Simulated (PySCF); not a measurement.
## [Gd(MeCN)]3+ at several levels of theory

Computed with PySCF 2.14.0 (density fitting, no spin-orbit coupling) at the geometry relaxed with PBE0:

```xyz
7
[Gd(MeCN)]3+ (singlet in the valence; each metal's 4f electrons, 7 of them, lie in its core potential, out of spins and levels)
Gd    0.0000    0.0000   -0.4625
N     0.0000    0.0000    1.6889
C     0.0000    0.0000    2.8776
C    -0.0001    0.0000    4.2768
H    -1.0496    0.0000    4.6584
H     0.5247   -0.9090    4.6584
H     0.5247    0.9090    4.6584
```

| level | basis | state | HOMO (eV) | gap (eV) | charge on Gd1 (e) | population of f-type functions on Gd1 (polarisation alone where 4f lies in the core) | dipole about the centre of mass (D) | largest force component (eV/Å) |
| --- | --- | --- | --- | --- | --- | --- | --- | --- |
| PBE0 | Gd lcecp-1-SVP with ECP53, N def2-SVP, C def2-SVP, H def2-SVP | singlet | -24.20 | 5.62 | 2.35 | 0.03 | 5.80 | 0.00 |
| revPBE | the same | singlet | -22.98 | 3.52 | 2.27 | 0.03 | 6.61 | 1.57 |
| PBE0 | Gd lcecp-1-TZVP with ECP53, N def2-TZVP, C def2-TZVP, H def2-TZVP | singlet | -24.15 | 5.64 | 2.46 | 0.03 | 5.87 | 0.73 |

In the lcecp rows the 4f levels are missing from HOMO and gap, and the state counts the valence alone.

Charges are Mulliken's, which hang on the basis. The relaxation used the grid (50, 194), these runs (75, 302) or, all-electron (x2c bases, spin-free X2C Hamiltonian), (99, 590).

What does BP86 with Gd lcecp-1-SVP with ECP53, N def2-SVP, C def2-SVP, H def2-SVP give here?

state singlet, HOMO (eV) -23.11, gap (eV) 3.65, charge on Gd1 (e) 2.27, population of f-type functions on Gd1 (polarisation alone where 4f lies in the core) 0.03, dipole about the centre of mass (D) 6.67, largest force component (eV/Å) 1.53. Time: 4.3 s on 2 threads of AMD EPYC 7R43 64-Core Processor (Zen 3), on a shared host, from an already converged density.

In the first row's basis the gap widens with exact exchange: 3.5 to 3.7 eV for revPBE, BP86 (none); 5.6 eV for PBE0 (a fixed share).

An lcecp potential fixes the number of 4f electrons, so in runs with it no electron can move into or out of that shell.
